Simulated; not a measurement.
Lr, configuration [Rn] 5f14 7s2 7p1. Method: Dirac Kohn-Sham, PBEsol, spin-unpolarised, spherical densities, point nucleus; open shells are shared between the two j in proportion to 2j + 1; computed with a radial shooting solver on a logarithmic mesh with Libxc functionals.

Unscreened Slater integrals over Kohn-Sham orbitals (eV). Large and small components are both included.

\begin{tabular}{lr}
integral & value \\ \hline
F0(7p3/2,7p3/2) & 4.4946 \\
F2(7p3/2,7p3/2) & 2.3952 \\
F0(7p3/2,7p1/2) & 4.9425 \\
G2(7p3/2,7p1/2) & 2.4000 \\
F0(7p3/2,7s1/2) & 5.3469 \\
G1(7p3/2,7s1/2) & 2.3305 \\
F0(7p3/2,5f7/2) & 5.9209 \\
F2(7p3/2,5f7/2) & 0.65012 \\
G2(7p3/2,5f7/2) & 0.15747 \\
G4(7p3/2,5f7/2) & 0.13777 \\
F0(7p1/2,7p1/2) & 5.6125 \\
F0(7p1/2,7s1/2) & 6.2925 \\
G1(7p1/2,7s1/2) & 3.9192 \\
F0(7p1/2,5f7/2) & 7.3148 \\
G4(7p1/2,5f7/2) & 0.21810 \\
F0(7s1/2,7s1/2) & 7.3808 \\
F0(7s1/2,5f7/2) & 9.4348 \\
G3(7s1/2,5f7/2) & 0.45574 \\
F0(5f7/2,5f7/2) & 24.597 \\
F2(5f7/2,5f7/2) & 12.118 \\
F4(5f7/2,5f7/2) & 7.9034 \\
F6(5f7/2,5f7/2) & 5.8033 \\
\end{tabular}

Cost: the calculation behind this took 0.33 s of wall time on one thread (processor not recorded).
